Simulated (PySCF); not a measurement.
PySCF job for CH6O2Si2, SMILES O=C[SiH2]O[SiH3], B3LYP/def2-TZVP. Coordinates come from a B3LYP-D3(BJ)/def2-SVP optimisation. Other conformers were not sampled.

```python
import numpy as np
from pyscf import gto, scf, dft, lo
from pyscf.data import radii
from pyscf.prop.polarizability import rks as pol

mol = gto.M(
    atom='''
    O    -3.16761530    0.04641941    0.55147136
    C    -1.99141793   -0.08393391    0.80680457
    Si   -0.67880371    0.17592848   -0.57919684
    O     0.82306864   -0.07052534    0.07349638
    Si    2.47977585   -0.12496184   -0.04279090
    H    -1.65854589   -0.35633209    1.85032154
    H    -0.95688410   -0.79884905   -1.67067193
    H    -0.81876148    1.56587957   -1.09640057
    H     3.03011092   -0.49057442    1.28936593
    H     2.88821919   -1.14495453   -1.05094257
    H     3.00713241    1.20774824   -0.45441311
    ''',
    basis='def2-TZVP',
    charge=0,
    spin=0,
    max_memory=1600,
    verbose=4,
)
mf = dft.RKS(mol, xc='b3lyp').density_fit(auxbasis='def2-universal-jkfit')
mf.grids.level = 3
mf.conv_tol = 1e-10
mf.max_cycle = 100
mf.kernel()
mf.analyze()

# [left out here: the lines that compute and print the populations, bond orders and multipoles]
```

Log of the run:

```
[...]
MO #135 energy= 2.26076958886934   occ= 0
MO #136 energy= 2.28823967037223   occ= 0
MO #137 energy= 2.32004188419089   occ= 0
MO #138 energy= 2.33655134930208   occ= 0
MO #139 energy= 2.35937937441884   occ= 0
MO #140 energy= 2.36428337531884   occ= 0
MO #141 energy= 2.46129437076465   occ= 0
MO #142 energy= 2.47362899248535   occ= 0
MO #143 energy= 2.60788694116982   occ= 0
MO #144 energy= 2.63240175055389   occ= 0
MO #145 energy= 2.63457694230481   occ= 0
MO #146 energy= 2.67022560553018   occ= 0
MO #147 energy= 2.75857966067848   occ= 0
MO #148 energy= 2.78920578814064   occ= 0
MO #149 energy= 2.80340152045272   occ= 0
MO #150 energy= 2.83094253679426   occ= 0
MO #151 energy= 2.84421208962257   occ= 0
MO #152 energy= 2.91368842813082   occ= 0
MO #153 energy= 2.94282085882635   occ= 0
MO #154 energy= 2.98597420050324   occ= 0
MO #155 energy= 3.01397152283599   occ= 0
MO #156 energy= 3.02726777317515   occ= 0
MO #157 energy= 3.11216225731619   occ= 0
MO #158 energy= 3.15133247081853   occ= 0
MO #159 energy= 3.19083545933365   occ= 0
MO #160 energy= 3.29575096385238   occ= 0
MO #161 energy= 3.31454476639181   occ= 0
MO #162 energy= 3.38346468695116   occ= 0
MO #163 energy= 3.48709711442346   occ= 0
MO #164 energy= 3.55490128802347   occ= 0
MO #165 energy= 3.68302248594277   occ= 0
MO #166 energy= 3.73050698202431   occ= 0
MO #167 energy= 4.05871530818406   occ= 0
MO #168 energy= 4.28951833480061   occ= 0
MO #169 energy= 5.11076991710636   occ= 0
MO #170 energy= 5.11695807159297   occ= 0
MO #171 energy= 5.14368764316811   occ= 0
MO #172 energy= 5.15237325706397   occ= 0
MO #173 energy= 5.18037123707136   occ= 0
MO #174 energy= 5.20109491245736   occ= 0
MO #175 energy= 5.30295581503051   occ= 0
MO #176 energy= 5.30483834953538   occ= 0
MO #177 energy= 5.3433035981075    occ= 0
MO #178 energy= 5.45795323836376   occ= 0
MO #179 energy= 5.53352388529079   occ= 0
MO #180 energy= 6.0207399608712    occ= 0
MO #181 energy= 6.11487552797916   occ= 0
MO #182 energy= 6.13354905270533   occ= 0
MO #183 energy= 6.14982239081342   occ= 0
MO #184 energy= 6.15995657930545   occ= 0
MO #185 energy= 6.25960485119267   occ= 0
MO #186 energy= 6.29521908791834   occ= 0
MO #187 energy= 6.3156976206028    occ= 0
MO #188 energy= 6.36056642280135   occ= 0
MO #189 energy= 6.36277530277464   occ= 0
MO #190 energy= 6.38783898623184   occ= 0
MO #191 energy= 6.51874237567373   occ= 0
MO #192 energy= 6.62709269828266   occ= 0
MO #193 energy= 6.66505008423044   occ= 0
MO #194 energy= 6.75051830036021   occ= 0
MO #195 energy= 6.81685351379379   occ= 0
MO #196 energy= 6.85881459136417   occ= 0
MO #197 energy= 7.00131236691811   occ= 0
MO #198 energy= 7.08011306626463   occ= 0
MO #199 energy= 11.0643727810542   occ= 0
MO #200 energy= 11.3736745269194   occ= 0
MO #201 energy= 22.4474335447252   occ= 0
MO #202 energy= 43.5550280979551   occ= 0
MO #203 energy= 43.6569856753558   occ= 0
 ** Mulliken pop on meta-lowdin orthogonal AOs  **
 ** Mulliken pop  **
pop of  0 O 1s            1.99994
pop of  0 O 2s            1.68490
pop of  0 O 3s            0.00886
pop of  0 O 4s            0.00051
pop of  0 O 5s            0.00006
pop of  0 O 2px           1.51625
pop of  0 O 2py           1.30709
pop of  0 O 2pz           1.81346
pop of  0 O 3px           0.00199
pop of  0 O 3py           0.00102
pop of  0 O 3pz           0.00807
pop of  0 O 4px           0.00017
pop of  0 O 4py           0.00002
pop of  0 O 4pz           0.00020
pop of  0 O 3dxy          0.00307
pop of  0 O 3dyz          0.00013
pop of  0 O 3dz^2         0.00194
pop of  0 O 3dxz          0.00310
pop of  0 O 3dx2-y2       0.00620
pop of  0 O 4dxy          0.00006
pop of  0 O 4dyz          0.00000
pop of  0 O 4dz^2         0.00011
pop of  0 O 4dxz          0.00016
pop of  0 O 4dx2-y2       0.00040
pop of  0 O 4f-3          0.00014
pop of  0 O 4f-2          0.00002
pop of  0 O 4f-1          0.00002
pop of  0 O 4f+0          0.00014
pop of  0 O 4f+1          0.00026
pop of  0 O 4f+2          0.00017
pop of  0 O 4f+3          0.00036
pop of  1 C 1s            1.99989
pop of  1 C 2s            1.08038
pop of  1 C 3s            0.00755
pop of  1 C 4s            0.00259
pop of  1 C 5s            0.00038
pop of  1 C 2px           0.95101
pop of  1 C 2py           0.73880
pop of  1 C 2pz           1.11552
pop of  1 C 3px           0.01456
pop of  1 C 3py           0.00151
pop of  1 C 3pz           0.00417
pop of  1 C 4px           0.00234
pop of  1 C 4py           0.00030
pop of  1 C 4pz           0.00070
pop of  1 C 3dxy          0.00201
pop of  1 C 3dyz          0.00079
pop of  1 C 3dz^2         0.00181
pop of  1 C 3dxz          0.00710
pop of  1 C 3dx2-y2       0.00204
pop of  1 C 4dxy          0.00036
pop of  1 C 4dyz          0.00013
pop of  1 C 4dz^2         0.00051
pop of  1 C 4dxz          0.00054
pop of  1 C 4dx2-y2       0.00028
pop of  1 C 4f-3          0.00042
pop of  1 C 4f-2          0.00013
pop of  1 C 4f-1          0.00022
pop of  1 C 4f+0          0.00034
pop of  1 C 4f+1          0.00096
pop of  1 C 4f+2          0.00073
pop of  1 C 4f+3          0.00074
pop of  2 Si 1s           1.99999
pop of  2 Si 2s           1.99964
pop of  2 Si 3s           1.01203
pop of  2 Si 4s           0.00518
pop of  2 Si 5s           0.00035
pop of  2 Si 2px          1.99985
pop of  2 Si 2py          1.99986
pop of  2 Si 2pz          1.99985
pop of  2 Si 3px          0.46049
pop of  2 Si 3py          0.83567
pop of  2 Si 3pz          0.73405
pop of  2 Si 4px          0.00916
pop of  2 Si 4py          0.01083
pop of  2 Si 4pz          0.01015
pop of  2 Si 5px          0.00245
pop of  2 Si 5py          0.00053
pop of  2 Si 5pz          0.00112
pop of  2 Si 6px          0.00019
pop of  2 Si 6py          0.00007
pop of  2 Si 6pz          0.00010
pop of  2 Si 3dxy         0.00949
pop of  2 Si 3dyz         0.00775
pop of  2 Si 3dz^2        0.00506
pop of  2 Si 3dxz         0.01273
pop of  2 Si 3dx2-y2      0.00936
pop of  2 Si 4dxy         0.00085
pop of  2 Si 4dyz         0.00244
pop of  2 Si 4dz^2        0.00157
pop of  2 Si 4dxz         0.00226
pop of  2 Si 4dx2-y2      0.00338
pop of  2 Si 4f-3         0.00030
pop of  2 Si 4f-2         0.00019
pop of  2 Si 4f-1         0.00024
pop of  2 Si 4f+0         0.00024
pop of  2 Si 4f+1         0.00061
pop of  2 Si 4f+2         0.00137
pop of  2 Si 4f+3         0.00073
pop of  3 O 1s            1.99995
pop of  3 O 2s            1.60859
pop of  3 O 3s            0.00128
pop of  3 O 4s            0.00089
pop of  3 O 5s            0.00010
pop of  3 O 2px           1.55048
pop of  3 O 2py           1.83831
pop of  3 O 2pz           1.81200
pop of  3 O 3px           0.00108
pop of  3 O 3py           0.00690
pop of  3 O 3pz           0.00601
pop of  3 O 4px           0.00273
pop of  3 O 4py           0.00054
pop of  3 O 4pz           0.00077
pop of  3 O 3dxy          0.00015
pop of  3 O 3dyz          0.00062
pop of  3 O 3dz^2         0.00121
pop of  3 O 3dxz          0.00133
pop of  3 O 3dx2-y2       0.00223
pop of  3 O 4dxy          0.00008
pop of  3 O 4dyz          0.00009
pop of  3 O 4dz^2         0.00017
pop of  3 O 4dxz          0.00019
pop of  3 O 4dx2-y2       0.00033
pop of  3 O 4f-3          0.00041
pop of  3 O 4f-2          0.00004
pop of  3 O 4f-1          0.00002
pop of  3 O 4f+0          0.00016
pop of  3 O 4f+1          0.00029
pop of  3 O 4f+2          0.00035
pop of  3 O 4f+3          0.00053
pop of  4 Si 1s           1.99999
pop of  4 Si 2s           1.99964
pop of  4 Si 3s           1.02509
pop of  4 Si 4s           0.00478
pop of  4 Si 5s           0.00032
pop of  4 Si 2px          1.99985
pop of  4 Si 2py          1.99986
pop of  4 Si 2pz          1.99986
pop of  4 Si 3px          0.44744
pop of  4 Si 3py          0.82770
pop of  4 Si 3pz          0.82895
pop of  4 Si 4px          0.00889
pop of  4 Si 4py          0.01112
pop of  4 Si 4pz          0.01120
pop of  4 Si 5px          0.00212
pop of  4 Si 5py          0.00064
pop of  4 Si 5pz          0.00069
pop of  4 Si 6px          0.00019
pop of  4 Si 6py          0.00007
pop of  4 Si 6pz          0.00007
pop of  4 Si 3dxy         0.01295
pop of  4 Si 3dyz         0.00658
pop of  4 Si 3dz^2        0.00600
pop of  4 Si 3dxz         0.01289
pop of  4 Si 3dx2-y2      0.00710
pop of  4 Si 4dxy         0.00159
pop of  4 Si 4dyz         0.00168
pop of  4 Si 4dz^2        0.00151
pop of  4 Si 4dxz         0.00173
pop of  4 Si 4dx2-y2      0.00200
pop of  4 Si 4f-3         0.00018
pop of  4 Si 4f-2         0.00018
pop of  4 Si 4f-1         0.00042
pop of  4 Si 4f+0         0.00033
pop of  4 Si 4f+1         0.00054
pop of  4 Si 4f+2         0.00038
pop of  4 Si 4f+3         0.00087
pop of  5 H 1s            0.92002
pop of  5 H 2s            0.00615
pop of  5 H 3s            0.00325
pop of  5 H 2px           0.00020
pop of  5 H 2py           0.00007
pop of  5 H 2pz           0.00112
pop of  6 H 1s            1.10001
pop of  6 H 2s            0.00401
pop of  6 H 3s            0.00096
pop of  6 H 2px           0.00028
pop of  6 H 2py           0.00211
pop of  6 H 2pz           0.00238
pop of  7 H 1s            1.10015
pop of  7 H 2s            0.00401
pop of  7 H 3s            0.00096
pop of  7 H 2px           0.00020
pop of  7 H 2py           0.00403
pop of  7 H 2pz           0.00054
pop of  8 H 1s            1.10142
pop of  8 H 2s            0.00348
pop of  8 H 3s            0.00079
pop of  8 H 2px           0.00060
pop of  8 H 2py           0.00031
pop of  8 H 2pz           0.00387
pop of  9 H 1s            1.10985
pop of  9 H 2s            0.00337
pop of  9 H 3s            0.00098
pop of  9 H 2px           0.00038
pop of  9 H 2py           0.00226
pop of  9 H 2pz           0.00216
pop of  10 H 1s           1.10987
pop of  10 H 2s           0.00337
pop of  10 H 3s           0.00098
pop of  10 H 2px          0.00057
pop of  10 H 2py          0.00386
pop of  10 H 2pz          0.00037
 [note: PySCF takes these on meta-Lowdin orbitals]
 ** Mulliken atomic charges  **
charge of    0O =     -0.35884
charge of    1C =      0.06117
charge of    2Si =      0.85987
charge of    3O =     -0.83783
charge of    4Si =      0.77458
charge of    5H =      0.06918
charge of    6H =     -0.10975
charge of    7H =     -0.10989
charge of    8H =     -0.11047
charge of    9H =     -0.11901
charge of   10H =     -0.11902
Dipole moment(X, Y, Z, Debye):  2.46125, -0.13612, -0.00559
Mulliken charges [-0.2494  0.0218  0.4347 -0.3938  0.3625  0.0796 -0.0462 -0.0463 -0.0524
 -0.0553 -0.0553] spin [0. 0. 0. 0. 0. 0. 0. 0. 0. 0. 0.]
lowdin charges [ 0.1154 -0.3841  0.2315 -0.0228  0.1814  0.0983 -0.0344 -0.0345 -0.0489
 -0.051  -0.051 ] spin [0. 0. 0. 0. 0. 0. 0. 0. 0. 0. 0.]
meta_lowdin charges [-0.3588  0.0612  0.8599 -0.8378  0.7746  0.0692 -0.1098 -0.1099 -0.1105
 -0.119  -0.119 ] spin [0. 0. 0. 0. 0. 0. 0. 0. 0. 0. 0.]
IAO charges [-3.662e-01 -8.000e-04  9.985e-01 -8.891e-01  9.075e-01  9.410e-02
 -1.442e-01 -1.444e-01 -1.454e-01 -1.549e-01 -1.550e-01] spin [0. 0. 0. 0. 0. 0. 0. 0. 0. 0. 0.]
bond order O1-C2: Mayer 2.013, Wiberg (Lowdin) 2.804
bond order O1-Si3: Mayer 0.063, Wiberg (Lowdin) 0.212
bond order C2-Si3: Mayer 0.914, Wiberg (Lowdin) 1.082
bond order Si3-O4: Mayer 1.117, Wiberg (Lowdin) 1.580
bond order Si3-Si5: Mayer 0.051, Wiberg (Lowdin) 0.187
bond order O4-Si5: Mayer 1.099, Wiberg (Lowdin) 1.580
bond order C2-H6: Mayer 0.887, Wiberg (Lowdin) 0.897
bond order Si3-H7: Mayer 0.935, Wiberg (Lowdin) 0.923
bond order Si3-H8: Mayer 0.935, Wiberg (Lowdin) 0.923
bond order Si5-H9: Mayer 0.948, Wiberg (Lowdin) 0.970
bond order Si5-H10: Mayer 0.945, Wiberg (Lowdin) 0.968
bond order Si5-H11: Mayer 0.945, Wiberg (Lowdin) 0.968
dipole / D [ 2.4613 -0.1361 -0.0056] traceless quadrupole (Buckingham) / D A [[-10.0999   0.7309   0.5232]
 [  0.7309   4.58    -0.2594]
 [  0.5232  -0.2594   5.52  ]]
ESP charges [-0.4103  0.3432  0.3729 -0.3585  0.4249  0.0041 -0.0667 -0.0681 -0.084
 -0.0787 -0.0789]
Isotropic polarizability 68.4297976536
Polarizability anisotropy 20.1388646524
 [note: in bohr^3; PySCF forms this anisotropy from the diagonal elements only, so it depends on the axes and here lies slightly below the full-tensor value]
```

Self-consistency was reached.
